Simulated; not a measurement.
Harmonic frequencies (cm⁻¹) at PBE0-D4/def2-TZVP from the program: 89, 105, 129, 163, 361, 462, 507, 515, 565, 746, 771, 870, 930, 932, 2222, 2238, 2239, 2247.

Question: Which molecule is it?
A. `F[SiH](Cl)O[SiH3]`
B. `O[SiH]([SiH3])Cl`
C. `[SeH][SiH2][SeH]`
D. `[SiH3][SiH](Cl)Br`

Answer: D.

Wall-clock times of runs on species here: PBE0-D4/def2-TZVP vibrational analysis (4 runs), 67 s to 3.2 min each. They ran on 2 to 4 threads of Arm Neoverse V2 (where recorded). Some shared hosts; development build.
